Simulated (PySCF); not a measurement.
Compound: C4H12GeSi.
Geometry (PBE0-D3(BJ)/def2-SVP, Å), atoms numbered from 1 in this order:
```xyz
18
C4H12GeSi angstrom
Si     2.3596   -0.5929    0.0445
C      1.6867    0.8126   -1.0063
Ge    -0.2663    0.8133   -1.1937
C     -1.1146    0.6746    0.5441
C     -1.3177   -0.6834    1.1674
C     -2.4977    0.0934    0.6796
H      1.8326   -1.9092   -0.4355
H      3.8548   -0.6439   -0.0143
H      1.9580   -0.4230    1.4745
H      2.1347    0.7667   -2.0126
H      1.9962    1.7729   -0.5609
H     -0.7012   -0.4236   -2.0127
H     -0.7158    2.0902   -1.9376
H     -0.8675    1.4829    1.2414
H     -1.0135   -1.5700    0.6013
H     -1.1659   -0.7783    2.2462
H     -3.0089   -0.2553   -0.2234
H     -3.1668    0.5382    1.4213
```

Lines to be assigned: C 1s: 289.77 (area 1), 290.13 (area 1), 290.52 (area 2) eV; Si 1s: 1846.23 eV; Si 2p3/2: 106.45 eV.

Computed with delta-SCF UKS SCAN, pcX-2 on the ionised atom, pcseg-1 elsewhere, spin-free X2C (PySCF 2.14.0). One conformer (not necessarily the lowest) at the PBE0-D3(BJ)/def2-SVP geometry, without solvent, vibrations or thermal averaging.

(1) Order the carbon atoms by C 1s binding energy.

Results:

(1) 289.77 eV: C2 (sp3 carbon bound to silicon); 290.13 eV: C4 (sp3 carbon bound to germanium); 290.52 eV: C5/C6 (three-membered-ring carbon). The listed C 1s values span 0.75 eV, from C2 (bonded to 2 H, Ge and Si) to C5/C6 (bonded to 2 C and 2 H).

Bonded neighbours of each site: Si1: C and 3 H; C2: 2 H, Ge and Si; C4: 2 C, H and Ge; C5/C6: 2 C and 2 H.

Problem. What is the C 1s shift of C4 against C5/C6?

Solution. 290.13 − 290.52 = -0.39 eV, or -38 kJ/mol.

Topologically equivalent atoms share the value of their first member; where this conformer doesn't relate them by symmetry, their own values could differ. Spin–orbit coupling isn't in the SCF: each 2p doublet comes from a relaxed spin-free hole plus a matrix of the shell (mean-field spin–orbit coupling and the ground-state 2p splitting), with 2p3/2 averaged over its two sublevels. 2p1/2 minus 2p3/2 (ligand field included): Si 0.62 eV. No level of germanium is listed.

The run took 63 s of wall time on an Arm Neoverse V2 with one thread, no GPU, shared host, and the process peaked at 0.76 GiB of memory.
